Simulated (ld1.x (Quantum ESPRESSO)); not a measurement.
**Building the TM potential for platinum (PBE, fully relativistic).**

Input for ld1.x (Quantum ESPRESSO) 7.5:

```
&input
   title='Pt', zed=78., rel=2, dft='PBE', iswitch=3,
   config='[Xe] 4f14 5d8 5f-2 6s2 6p0', rel_dist='average',
   nld=7, rlderiv=1.70, eminld=-10.0, emaxld=5.0, deld=0.04
 /
 &inputp
   pseudotype=2, tm=.true., lloc=-1, rcloc=0.90,
   nlcc=.true., new_core_ps=.true.,
   file_pseudopw='Pt.UPF', file_wfcaegen='ae.wfc', file_wfcncgen='nc.wfc', file_beta='beta', file_chi='chi'
 /
4
5S  1  0   2.00   0.00  1.20  1.20  0.0
5P  2  1   6.00   0.00  1.55  1.55  0.0
5D  3  2   8.00   0.00  1.40  1.40  0.0
5F  4  3  -2.00   0.05  1.25  1.25  0.0
 &test
   configts(1)='5s2 5p6 5d8 6s2 6p0'
 /
```

Command:

```bash
ld1.x < Pt.in > Pt.out
```

Output (shortened: banner, matrices, multipoles, cross overlaps and the repeated all-electron block are left out):

```
[... start of the log left out ...]
      Wfc   5P  rcut= 1.558  Using Troullier-Martins method

      Wfc   5D  rcut= 1.410  Using Troullier-Martins method

      Wfc   5D  rcut= 1.410  Using Troullier-Martins method

      Wfc   5F  rcut= 1.244  Using Troullier-Martins method

      Wfc   5F  rcut= 1.244  Using Troullier-Martins method

       Warning: n=2, l=0 expected 1 nodes, found 2
       Setting wfc to zero for this iteration
       (This warning will only be printed once per wavefunction)

     ------------------- End of pseudopotential generation -------------------

     Computing logarithmic derivative in   1.68972

       Warning: n=2, l=1 expected 0 nodes, found 1
       Setting wfc to zero for this iteration
       (This warning will only be printed once per wavefunction)

       Warning: n=3, l=2 expected 0 nodes, found 1
       Setting wfc to zero for this iteration
       (This warning will only be printed once per wavefunction)

       Warning: n=1, l=0 expected 0 nodes, found 1
       Setting wfc to zero for this iteration
       (This warning will only be printed once per wavefunction)

 %%%%%%%%%%%%%%%%%%%%%%%%%%%%%%%%%%%%%%%%%%%%%%%%%%%%%%%%%%%%%%%%%%%%%%%%%%%%%%
     Error in routine run_pseudo (1):
     Errors in PS-KS equation
 %%%%%%%%%%%%%%%%%%%%%%%%%%%%%%%%%%%%%%%%%%%%%%%%%%%%%%%%%%%%%%%%%%%%%%%%%%%%%%

     stopping ...
```

The run stopped because the pseudo-atom solver did not find the valence states with the expected number of nodes, which is the usual sign of a ghost state.

The run took about 1.3 s on one core of a shared server CPU.
